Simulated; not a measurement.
Relaxation of isotetrasilane (intended: SMILES [SiH3][SiH]([SiH3])[SiH3]; reference geometry (rough xTB geometry)). Method: PBE0/def2-TZVP, restricted.

Input:
```yaml
crystal:
  periodic: [false, false, false]
  atoms:
    - { symbol: Si, position_ang: [0.0019, 2.0938, -0.7564] }
    - { symbol: Si, position_ang: [0.0514, 0.16, 0.5399] }
    - { symbol: Si, position_ang: [1.9227, -1.1504, 0.0903] }
    - { symbol: Si, position_ang: [-1.9466, -1.0239, 0.4212] }
    - { symbol: H, position_ang: [1.2205, 2.8994, -0.6579] }
    - { symbol: H, position_ang: [-0.153, 1.7509, -2.1727] }
    - { symbol: H, position_ang: [-1.1078, 2.992, -0.4268] }
    - { symbol: H, position_ang: [0.1893, 0.6083, 1.9477] }
    - { symbol: H, position_ang: [3.1892, -0.4296, 0.2431] }
    - { symbol: H, position_ang: [1.8871, -1.6303, -1.2937] }
    - { symbol: H, position_ang: [2.0234, -2.3419, 0.9365] }
    - { symbol: H, position_ang: [-1.9827, -2.2055, 1.2861] }
    - { symbol: H, position_ang: [-3.1169, -0.2205, 0.7869] }
    - { symbol: H, position_ang: [-2.1786, -1.5024, -0.9442] }
basis:
  gaussian: { orbitals: def2-TZVP }
hamiltonian:
  xc: pbe0
magnetization:
  spin_polarized: false
relax:
  f_tol: 0.004
  max_steps: 150
  escape_saddle: false
```

Output:

```
[...]
integrals: 0.16 GiB planned
1512 factors; their error is unknown
mean field: 1.36 GiB planned
mean field evaluation 1: about -31659.6209 eV, gradient 1.5e1 eV
mean field evaluation 2: about -31660.3096 eV, gradient 6.2e0 eV
mean field evaluation 4: about -31660.4182 eV, gradient 2.6e-1 eV
mean field evaluation 8: about -31660.5504 eV, gradient 1.8e-1 eV
mean field -31660.55044329 eV, -1163.5037684991 hartree, gradient 5.0e-5 eV, S^2 0.000000; 0 other end points of the search recorded, 0 dependent functions left out
the calculation of the forces begins
reference -31660.55048907 eV, -1163.5037701815 hartree; 33, 33 occupied and 175, 175 virtual orbitals, 1512 factors
relax step   1: F+E_penalty+E_count = -31660.55044329 eV  Δ(F+E_penalty+E_count) = +0.000e0 eV  max|allowed force component| = 4.664e-1 eV/Å  Δτ_max = 0.0000 Å  (24 SCF iters, accepted)
these checks for a lower state are left out or cut short: starts, cluster_reference, orbital_swaps, neighbouring_geometries, increment
integrals: 0.16 GiB planned
1512 factors; their error is unknown
mean field: 1.36 GiB planned
mean field evaluation 16: about -31660.4565 eV, gradient 5.2e0 eV
mean field -31660.63520961 eV, -1163.5068836037 hartree, gradient 1.7e-5 eV, S^2 0.000000; 0 other end points of the search recorded, 0 dependent functions left out
the calculation of the forces begins
reference -31660.63525514 eV, -1163.5068852770 hartree; 33, 33 occupied and 175, 175 virtual orbitals, 1512 factors
relax step   2: F+E_penalty+E_count = -31660.63520961 eV  Δ(F+E_penalty+E_count) = -8.477e-2 eV  max|allowed force component| = 3.216e-1 eV/Å  Δτ_max = 0.1094 Å  (26 SCF iters, accepted)
these checks for a lower state are left out or cut short: starts, cluster_reference, orbital_swaps, neighbouring_geometries, increment
integrals: 0.16 GiB planned
1512 factors; their error is unknown
mean field: 1.36 GiB planned
mean field -31660.65930300 eV, -1163.5077690195 hartree, gradient 9.9e-6 eV, S^2 0.000000; 0 other end points of the search recorded, 0 dependent functions left out
the calculation of the forces begins
reference -31660.65934867 eV, -1163.5077706979 hartree; 33, 33 occupied and 175, 175 virtual orbitals, 1512 factors
relax step   3: F+E_penalty+E_count = -31660.65930300 eV  Δ(F+E_penalty+E_count) = -2.409e-2 eV  max|allowed force component| = 2.782e-2 eV/Å  Δτ_max = 0.0609 Å  (26 SCF iters, accepted)
these checks for a lower state are left out or cut short: starts, cluster_reference, orbital_swaps, neighbouring_geometries, increment
integrals: 0.16 GiB planned
1512 factors; their error is unknown
mean field: 1.36 GiB planned
mean field evaluation 32: about -31660.6595 eV, gradient 3.0e-4 eV
mean field -31660.65945421 eV, -1163.5077745764 hartree, gradient 2.2e-5 eV, S^2 0.000000; 0 other end points of the search recorded, 0 dependent functions left out
the calculation of the forces begins
reference -31660.65949987 eV, -1163.5077762545 hartree; 33, 33 occupied and 175, 175 virtual orbitals, 1512 factors
relax step   4: F+E_penalty+E_count = -31660.65945421 eV  Δ(F+E_penalty+E_count) = -1.512e-4 eV  max|allowed force component| = 1.883e-3 eV/Å  Δτ_max = 0.0076 Å  (21 SCF iters, accepted)
integrals: 0.16 GiB planned
1512 factors; their error is unknown
mean field: 1.36 GiB planned
mean field -31660.65945421 eV, -1163.5077745764 hartree, gradient 2.2e-5 eV, S^2 0.000000; 1 other end points of the search recorded, 0 dependent functions left out
the calculation of the forces begins
reference -31660.65949987 eV, -1163.5077762545 hartree; 33, 33 occupied and 175, 175 virtual orbitals, 1512 factors
Total energy: -31660.65949987 eV, -1163.5077762545 hartree
Atom 0 at     0.000845     2.082272    -0.769229 Å, force     0.000105     0.000729     0.000664 eV/Å
Atom 1 at     0.059692     0.192522     0.611976 Å, force     0.000141     0.000310     0.001003 eV/Å
Atom 2 at     1.899668    -1.150672     0.070898 Å, force     0.000221    -0.000017     0.000633 eV/Å
Atom 3 at    -1.929262    -1.025309     0.403710 Å, force    -0.000105     0.000087     0.000781 eV/Å
Atom 4 at     1.258745     2.866504    -0.640256 Å, force    -0.000483    -0.000250     0.000144 eV/Å
Atom 5 at    -0.151255     1.660519    -2.188015 Å, force     0.000437    -0.000344     0.000484 eV/Å
Atom 6 at    -1.146248     2.959181    -0.409850 Å, force     0.000137    -0.000656    -0.000450 eV/Å
Atom 7 at     0.198041     0.641377     2.029628 Å, force    -0.000167    -0.000479    -0.001883 eV/Å
Atom 8 at     3.168090    -0.388867     0.228245 Å, force    -0.000681    -0.000344    -0.000595 eV/Å
Atom 9 at     1.791393    -1.604132    -1.342103 Å, force    -0.001014     0.000244     0.000287 eV/Å
Atom 10 at     1.951818    -2.349486     0.950712 Å, force    -0.000556     0.000461    -0.000367 eV/Å
Atom 11 at    -1.909099    -2.220060     1.290325 Å, force     0.000516     0.000452    -0.000391 eV/Å
Atom 12 at    -3.100273    -0.182260     0.767048 Å, force     0.000568    -0.000373    -0.000512 eV/Å
Atom 13 at    -2.092256    -1.481688    -1.003088 Å, force     0.000881     0.000181     0.000202 eV/Å
Dipole moment:     0.002313     0.006986     0.023599 e Å
```

Vibrations at the relaxed geometry, end of the output:

```
Atom 6 at    -1.146248     2.959181    -0.409850 Å, force     0.000137    -0.000656    -0.000450 eV/Å
Atom 7 at     0.198041     0.641377     2.029628 Å, force    -0.000167    -0.000479    -0.001883 eV/Å
Atom 8 at     3.168090    -0.388867     0.228245 Å, force    -0.000681    -0.000345    -0.000595 eV/Å
Atom 9 at     1.791393    -1.604132    -1.342103 Å, force    -0.001013     0.000244     0.000288 eV/Å
Atom 10 at     1.951818    -2.349486     0.950712 Å, force    -0.000556     0.000461    -0.000367 eV/Å
Atom 11 at    -1.909099    -2.220060     1.290325 Å, force     0.000516     0.000452    -0.000391 eV/Å
Atom 12 at    -3.100273    -0.182259     0.767048 Å, force     0.000567    -0.000373    -0.000512 eV/Å
Atom 13 at    -2.092256    -1.481688    -1.003088 Å, force     0.000881     0.000181     0.000202 eV/Å
Dipole moment:     0.002313     0.006985     0.023599 e Å
Vibrations: 75.63 83.91 84.05 92.97 93.07 107.26 346.14 420.91 421.03 447.25 447.55 457.37 565.13 567.06 567.16 698.38 698.77 860.75 860.76 900.45 932.87 936.44 936.46 939.60 939.61 941.95 2185.35 2211.07 2211.09 2216.02 2222.15 2223.02 2223.10 2224.88 2224.91 2227.92 cm⁻¹, zero-point energy 2.268417 eV
```

Outcome: the intended bonds are there; minimum. Bonds are judged by distance (1.2 times the sum of covalent radii, 1.32 for bridging hydrogen, 1.5 where pieces are held stiffly; atoms across a flat four-ring of two O, N, S or halogen bridges, and doubly bridged s-block atoms, are not joined).
